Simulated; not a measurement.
## Worked example: the barrier

An elementary step of CH₇BO₂S, singlet (BH₃SO₂ ([OH][B]([OH])[SH]) + CH₄ → CH₅BO₂ ([CH3][B]([OH])[OH]) + H₂S; bonds formed: B1–C6, S2–H5; bonds broken: B1–S2, H5–C6). “Start” is the structure reached by relaxing down from the saddle towards the reactants; PBE0-D4/def2-TZVP structures. The saddle:

B1  (-0.359, -0.280, -0.166)
S2  (1.092, 0.180, -1.734)
O3  (-0.117, -1.557, 0.320)
O4  (-1.582, 0.175, -0.651)
H5  (0.723, 0.652, -0.143)
C6  (0.169, 0.827, 1.104)
H7  (1.984, -0.720, -1.292)
H8  (-0.626, -2.218, -0.153)
H9  (-1.730, -0.050, -1.571)
H10  (1.033, 0.516, 1.688)
H11  (0.154, 1.906, 0.943)
H12  (-0.739, 0.568, 1.655)
(Å)

Basis: def2-TZVPP and def2-QZVPP; cores frozen in the correlated methods.

Energies in eV:

| quantity | saddle | start |
| --- | --- | --- |
| Hartree–Fock, triple zeta (X = 3) | -16708.05687 | -16711.57575 |
| Hartree–Fock, quadruple zeta (X = 4) | -16708.64234 | -16712.16612 |
| MP2 correlation, X = 3 | -26.89613 | -25.93136 |
| MP2 correlation, X = 4 | -28.92139 | -27.94143 |
| CCSD(T) correlation, X = 3 | -29.01002 | -28.15534 |

(1) Work out the barrier at the basis limit: extrapolate Hartree–Fock as E(X) = E∞ + A exp(−7.88 √X) and the MP2 correlation as E(X) = E∞ + B X^−2.97 (the exponents that Neese and Valeev fitted for def2-TZVPP and QZVPP), then add CCSD(T) − MP2 in triple zeta.

The T1 diagnostic stays at or below 0.012.

## Answers

(1) Each step is linear, so take the differences first (saddle − start): Hartree–Fock 3.51888 (X = 3) and 3.52378 (X = 4); MP2 correlation -0.96477 and -0.97996; CCSD(T) correlation -0.85468.
Two points give E∞ = E(4) + w [E(4) − E(3)], with w = 1/(exp(7.88 (2 − √3)) − 1) = 0.1377 for Hartree–Fock and w = 1/((4/3)^2.97 − 1) = 0.7407 for the correlation.
Hartree–Fock: 3.52378 + 0.1377 × 0.00490 = 3.5245 eV.
MP2 correlation: -0.97996 + 0.7407 × (-0.01519) = -0.9912 eV.
CCSD(T) − MP2: -0.85468 − (-0.96477) = 0.1101 eV.
Sum: 3.5245 + (-0.9912) + 0.1101 = 2.6434 eV, or 60.96 kcal/mol. Plain CCSD(T) in triple zeta gives 2.6642 eV, so the larger basis shifts the result by -0.0208 eV.

Labels in which every atom is bracketed show which atoms are joined, not bond orders.

For scale, one of the runs: CCSD(T)/def2-TZVPP, 264 basis functions, launched by `dft run in.yaml --threads 8 --pin off --events-out ev --progress --plain --max-ram 19148MiB`. The run took 110 s on 8 CPU threads of an Arm Neoverse V2 (shared host), with 6.7 GiB of host memory at its peak.
